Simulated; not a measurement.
`CSB[TeH]` + H₂O → `CSBO` + H₂Te at 500 K and 1 bar (formal hydrolysis of a B–Te bond).

Gas-phase electronic energies from the program, PBE0-D4/def2-TZVP geometries. CCSD(T)/CBS adds triple-zeta CCSD(T) − MP2 to the extrapolated MP2 energy (def2 sets, frozen cores). This one scheme is used for every species. def2 core potentials past Kr. For Te outer-core shells are correlated without core-valence functions, which leaves a few kJ/mol of doubt a bond. Each species was taken in one conformer, which may not be the lowest.

```
   species  CCSD(T)/CBS energy (Eh)  H − E (kJ/mol)  S (J/(mol·K))
`CSB[TeH]`               -731.39177           197.0          412.9
       H₂O                -76.37941            73.2          206.3
    `CSBO`               -538.87828           213.6          369.0
      H₂Te               -268.91024            48.9          247.6
```

H − E and S are ideal-gas, rigid-rotor, harmonic terms from PBE0-D4/def2-TZVP, for one conformer and one mirror image of each species. 1 Eh = 2625.50 kJ/mol, R = 8.31446 J/(mol·K).

By hand: ΔE, ΔH, ΔS and ΔG.

ΔE = (-538.87828) + (-268.91024) − (-731.39177) − (-76.37941) = -0.01734 Eh = -45.5 kJ/mol. Δ(H − E) = 213.6 + 48.9 − 197.0 − 73.2 = -7.7, so ΔH = -53.2 kJ/mol. ΔS = 369.0 + 247.6 − 412.9 − 206.3 = -2.6 J/(mol·K). ΔG = -53.2 − 500 × (-2.6)/1000 = -51.9 kJ/mol.

By hand: the equilibrium constant, and the temperature at which ΔG would vanish if ΔH and ΔS stayed fixed.

log₁₀ K = −ΔG/(RT ln 10) = 5.4. ΔG = 0 at ΔH/ΔS = 20462 K, far beyond where these terms or the molecules hold.

The number of gas molecules stays the same, so ΔS is small and ΔH decides. A doubt of 5 kJ/mol in ΔE shifts log₁₀ K by 0.5 here. Other conformers and mirror images would add mixing entropy, several J/(mol·K) or more a flexible species. Modes under 60 cm⁻¹, often nearly free rotors, make the harmonic entropy too high. These are equilibria of isolated gas molecules and say nothing of rates. Largest T1 diagnostic: 0.013 (customary marks: 0.02 for closed shells, 0.045 for open ones).

Wall-clock times of runs on species here (3 to 9 atoms): PBE0-D4/def2-TZVP relaxation (4 runs), 0.8 to 72 s each; PBE0-D4/def2-TZVP vibrational analysis (4 runs), 0.8 s to 1.7 min each. They ran on 2 to 4 threads of Arm Neoverse V2 or Intel Xeon 6975P-C (where recorded). Some hosts were shared with other jobs. The program was a development build.
